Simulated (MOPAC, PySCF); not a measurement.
C₅H₅NO, SMILES `c1cnccc1O` (H–O–C–C torsion 0°), neutral singlet in the gas phase. 

Cartesian coordinates (Å):
SMILES: Oc1ccncc1
```xyz
12

O     -2.1315    -0.7808    -0.2686
C     -0.8777    -0.3049    -0.1158
C      0.1829    -1.0746     0.3804
C      1.4404    -0.4773     0.4961
N      1.6994     0.7880     0.1623
C      0.6780     1.5115    -0.3100
C     -0.6186     1.0260    -0.4701
H     -2.1653    -1.7054     0.0127
H      0.0338    -2.1186     0.6714
H      2.2808    -1.0662     0.8827
H      0.9005     2.5501    -0.5815
H     -1.4228     1.6522    -0.8597
```
Charge 0, spin multiplicity 1.

All levels are single points at this geometry (B3LYP-D3(BJ)/def2-SVP); Pople sets use spherical d functions. Orbital energies aren't observables, and empty levels follow the basis.

```csv
level,HOMO (eV),LUMO (eV),gap (eV),dipole (D),"vertical IE, Delta-SCF (eV)"
TPSSh-D3(BJ)/def2-TZVP in PySCF,-6.58,-0.93,5.65,2.77,9.27
B3LYP/3-21G in PySCF,-6.52,-0.27,6.25,2.92,–
B3LYP/6-311+G** in PySCF,-7.25,-0.85,6.39,2.78,–
BP86/6-31G* in PySCF,-5.61,-1.14,4.47,2.86,–
PBE/6-31G* in PySCF,-5.48,-1.04,4.44,2.85,8.84
SVWN5/6-31G* in PySCF,-5.55,-1.25,4.30,2.92,–
HF/3-21G in PySCF,-9.65,3.55,13.20,2.69,–
AM1 in MOPAC,-9.95,0.05,10.00,2.10,–
PM7 in MOPAC,-10.17,-0.40,9.77,2.54,–
```
